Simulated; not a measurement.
The same group exchange along the group B, Al, In.

Calculated with an electronic-structure code (gas phase, PBE0-D4/def2-TZVP geometries, no zero-point term in ΔE). CBS: MP2 limit from def2 TZ/QZ plus the TZ coupled-cluster correction, frozen cores. DFT in def2-TZVPP. def2 core potentials past Kr. For In outer-core shells are correlated without core-valence functions, which leaves a few kJ/mol of doubt a bond. Each species was taken in one conformer, which may not be the lowest.

| reaction | PBE-D4 (eV) | B2PLYP (eV) | CCSD(T)/CBS(def2) (eV) |
| --- | --- | --- | --- |
| `BOC(C)C` + `O=CC(O)F` → `CC(O)(F)C=O` + `BOCC` | -0.13 | -0.14 | -0.13 |
| `CC(C)[O][AlH2]` + `O=CC(O)F` → `CC(O)(F)C=O` + `CC[O][AlH2]` | -0.16 | -0.18 | -0.16 |
| `CC(C)[O][InH2]` + `O=CC(O)F` → `CC(O)(F)C=O` + `CC[O][InH2]` | -0.08 | -0.07 | -0.07 |

Largest T1 diagnostic: 0.016, for `CC[O][InH2]`.

Wall-clock times of runs on species here: PBE0-D4/def2-TZVP vibrational analysis (7 runs), 76 s to 5.3 min each. They ran on 2 to 4 threads of various AMD EPYC and Arm Neoverse processors (where recorded), plus one NVIDIA H100 GPU for one of the runs. Some shared hosts and GPUs; development build.
